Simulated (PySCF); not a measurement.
B(CCH)(OH)2 (C2H3BO2), SMILES OB(O)C#C. Heavy atoms are numbered as in [B:1]([C:2]#[CH:3])([OH:5])[OH:7]. Hydrogens are named by the atom that carries them.

Geometry: PBE0-D3(BJ)/def2-SVP. Other conformers were not sampled.

Computed with M06-2X/def2-TZVP in PySCF.

ESP charges are fitted to the potential on shells at 1.4 to 2.0 van der Waals radii. Atomic charges (e), one atom of each kind:

```tsv
atom	meta-Löwdin	ESP fit	Mulliken	IAO
B1	?	0.79	0.34	0.54
C2	?	-0.39	-0.26	-0.21
C3 (CH)	-0.16	-0.25	-0.14	-0.18
H on C3	?	0.29	0.22	0.21
O5 (OH)	-0.52	-0.64	-0.41	-0.56
H on O5	0.36	0.42	0.34	0.38
```

Question: Fill in the missing entries. (Estimate from the structure and the level; the computed values follow.)

Answer: 
- B1, meta-Löwdin: 0.47
- C2, meta-Löwdin: -0.18
- H on C3, meta-Löwdin: 0.18

Computed Mayer and Wiberg (Löwdin basis) orders of the bonds:
```tsv
bond	Mayer	Wiberg
B1–C2	1.05	1.17
C2–C3	3.05	2.92
B1–O5	1.33	2.00
B1–O7	1.33	2.00
```
